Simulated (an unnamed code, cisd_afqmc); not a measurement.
Species: CBrF3, charge 0, singlet. CBrF3 (bromo(trifluoro)methane, SMILES C(F)(Br)(F)F).
B3LYP-D3(BJ)/def2-TZVP minimum from the unnamed code:
```xyz
5

F     -1.2779    -0.5839    -1.1044
C     -0.8206     0.0261    -0.0157
F     -1.3190    -0.5817     1.0562
F     -1.2389     1.2878    -0.0249
Br     1.1270    -0.0359     0.0215
```

Total energies in cc-pVTZ, 32 correlated electrons, 18 frozen orbitals. UHF or UKS for unpaired electrons; spin-orbit terms are left out. Cores are frozen in correlated methods (noble-gas shells, and filled d and f shells in the p block). No relativity. AFQMC is phaseless with a CISD trial state; ± is one standard error, without the phaseless bias. Outlying blocks are dropped, and bars are widened where a walk drifts. Over all cases where full CI ran beside it in this data, AFQMC minus full CI had a median of +0.1 mEh and passed +0.4 mEh in a tenth of the cases. Spin-orbit terms, left out, reach several kcal/mol for Br and I, and more for heavier atoms.

```
method         program          energy (Eh)  minus AFQMC/CISD (mEh)
----------  ----------  -------------------  ----------------------
HF             unnamed          -2908.77065            1118.7 ± 0.4
MP2            unnamed          -2909.83861              50.8 ± 0.4
CCSD           unnamed          -2909.85020              39.2 ± 0.4
CCSD(T)        unnamed          -2909.88794               1.4 ± 0.4
AFQMC/CISD  cisd_afqmc  -2909.8894 ± 0.0004                     0.0
```
